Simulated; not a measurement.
Reactions of C2H6FNSi (`C=C(F)[SiH2]N`).

Gas-phase electronic energies from the program, PBE0-D4/def2-TZVP geometries. CBS: MP2 limit from def2 TZ/QZ plus the TZ coupled-cluster correction, frozen cores. This one scheme is used for every species. Functionals use def2-TZVPP. For Ge, Se outer-core shells are correlated without core-valence functions, which leaves a few kJ/mol of doubt a bond. Scalar relativity is left out up to krypton. One conformer a species, not always the lowest.

```tsv
reaction	HF/CBS(def2) (eV)	B2PLYP (eV)
`C=C(F)[SiH2]N` + H₂Se → `C=C(F)[SeH]` + `N[SiH3]`	0.56	0.48
`C=C(F)[SiH2]N` + H₂Se → `N[SiH2][SeH]` + `C=CF`	-0.73	-0.71
`C=C(F)[SiH2]N` + `CCF` → `N[SiH2]CCF` + `C=CF`	0.11	0.10
`C=C(F)[SiH2]N` + `[SH][GeH3]` → `N[SiH2][S][GeH3]` + `C=CF`	-0.71	-0.71
`C=C(F)[SiH2]N` + CH₃NH₂ → `CN[SiH2]N` + `C=CF`	-0.71	-0.65
`C=C(F)[SiH2]N` + `N[SiH](S)Cl` → `N[SiH2]S[SiH](N)Cl` + `C=CF`	-0.67	-0.73
```

Q: Give the CCSD(T)/CBS values in the same order. (An estimate is asked.)

A: The calculation gave: 0.52, -0.73, 0.08, -0.76, -0.64, -0.79 eV.

Largest T1 diagnostic: 0.012, for `C=CF`.

Wall times of runs on species here: PBE0-D4/def2-TZVP vibrational analysis (11 runs), 4.5 s to 6.4 min each. They ran on 2 to 4 threads of various AMD EPYC and Arm Neoverse processors (where recorded). Some shared hosts; development build.
